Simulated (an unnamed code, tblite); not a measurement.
Cost and result up the ladder for MoCpCl2(py) (C₁₀H₁₀Cl₂MoN) (24 atoms). Total charge 0; quartet. Geometry: r2SCAN-D4/def2-SVP.

Cartesian coordinates in Å:
```
Mo -1.148 -0.562 0.591
C 0.693 -0.641 2.025
C 0.011 -1.886 2.134
C -1.293 -1.625 2.668
C -1.402 -0.223 2.891
C -0.175 0.394 2.501
H 1.705 -0.499 1.641
H 0.397 -2.863 1.840
H -2.072 -2.367 2.845
H -2.288 0.298 3.256
H 0.055 1.459 2.558
Cl -2.936 0.918 0.057
Cl -1.787 -2.385 -0.804
N -0.005 0.275 -1.074
C 0.736 -0.520 -1.877
C 1.577 -0.002 -2.858
C 1.656 1.383 -3.025
C 0.872 2.202 -2.207
C 0.051 1.614 -1.249
H 0.611 -1.596 -1.723
H 2.155 -0.685 -3.485
H 2.309 1.818 -3.787
H 0.884 3.289 -2.311
H -0.609 2.204 -0.607
```

The unnamed code on 2 threads of AMD EPYC 7R13 on a shared host and a share (18 GiB) of an NVIDIA H100 80GB HBM3; xTB runs through tblite. Times are rough, summed over both states, and most runs start from the orbitals of an earlier one. B2PLYP/def2-TZVP serves as the yardstick here, not as an exact answer. The other state is a triplet.

In the def2 sets Mo takes a core potential; there is no spin–orbit coupling. The xTB rows come from tblite. Correlated methods freeze 21 core orbitals; core or outer-core shells of Mo are correlated, in sets that lack core-valence functions. Single mean-field runs in def2-TZVP are fitted with def2-universal-jkfit.

Correlated methods converge slowly with the basis.

Raw xTB energies of ions are shifted by several eV, and xTB has no spin-polarisation term.

```tsv
level	functions	wall time	vertical IE (eV)	difference from B2PLYP/def2-TZVP (eV)
GFN1-xTB	91	–	11.61	5.13
GFN2-xTB	81	–	10.58	4.10
PBE-D4/def2-TZVP (with forces)	515	27 s	6.39	-0.08
r2SCAN-D4/def2-TZVP	515	28 s	6.57	0.10
CAM-B3LYP-D4/def2-TZVP (with forces)	515	31 s	6.86	0.38
PBE0-D4/def2-TZVP	515	32 s	6.74	0.26
B2PLYP/def2-TZVP	515	37 s	6.48	0.00
```
